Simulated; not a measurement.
Reactions of CH$_{7}$BGeS, SMILES `CB[S][GeH3]`.

Program: an electronic-structure code. Geometries: PBE0-D4/def2-TZVP. ΔE: electronic, gas phase. CCSD(T)/CBS adds triple-zeta CCSD(T) − MP2 to the extrapolated MP2 energy (def2 sets, frozen cores). This one scheme is used for every species. DFT in def2-TZVPP. B3LYP here is the variant with VWN-RPA as its local correlation; programs differ in this. Triplets are unrestricted, without spin–orbit coupling. For Ge outer-core shells are correlated without core-valence functions, which leaves a few kJ/mol of doubt a bond. Scalar relativity is left out up to krypton. Each species was taken in one conformer, which may not be the lowest.

| reaction | CCSD(T)/CBS(def2) (kJ/mol) |
| --- | --- |
| `CB[S][GeH3]` → `B[S][GeH3]` + `[CH2]` (triplet) | 485 |
| `CB[S][GeH3]` → `BS[CH2][GeH3]` | 107 |
| `CB[S][GeH3]` + `CCO[SiH2]C` → `C[SiH2][O][GeH3]` + `CBSCC` | ? |
| `CB[S][GeH3]` + `CCBNC` → `CN[BH][GeH3]` + `CBSCC` | 84 |
| `CB[S][GeH3]` + acetic acid → `CBOC(C)=O` + `[SH][GeH3]` | -17 |
| `CB[S][GeH3]` + `CC(C)N` → `CBC(C)N` + `C[S][GeH3]` | 124 |
| `CB[S][GeH3]` → `CS[BH][GeH3]` | 91 |
| `CB[S][GeH3]` + `C=C=CC` → `C=C=C[CH2][GeH3]` + `CBS` | ? |
| `CB[S][GeH3]` → `CBS` + `[GeH2]` | 211 |
| `CB[S][GeH3]` + `O[SiH](F)N[SiH3]` → `O[SiH](F)[NH][GeH3]` + `CBS[SiH3]` | ? |

Q: Fill in the missing values. (An estimate is asked.)

A: Computed: `CB[S][GeH3]` + `CCO[SiH2]C` → `C[SiH2][O][GeH3]` + `CBSCC`: -33.2 kJ/mol; `CB[S][GeH3]` + `C=C=CC` → `C=C=C[CH2][GeH3]` + `CBS`: +54.9 kJ/mol; `CB[S][GeH3]` + `O[SiH](F)N[SiH3]` → `O[SiH](F)[NH][GeH3]` + `CBS[SiH3]`: +34.5 kJ/mol.

Largest T1 diagnostic: 0.015, for `CC(=O)O`.

Wall times of runs on species here (3 to 15 atoms): PBE0-D4/def2-TZVPP single point (23 runs), 0.5 to 6.5 s each on 2 to 4 threads, plus one NVIDIA H100 GPU for 2 of the runs; CCSD(T)/def2-TZVPP single point (23 runs), 1 s to 15 min each on 2 to 4 threads, plus one NVIDIA H100 GPU for 3 of the runs. They ran on various AMD EPYC, Arm Neoverse and Intel Xeon processors (where recorded). Some hosts and some GPUs were shared, so the times are rough. The program was a development build.
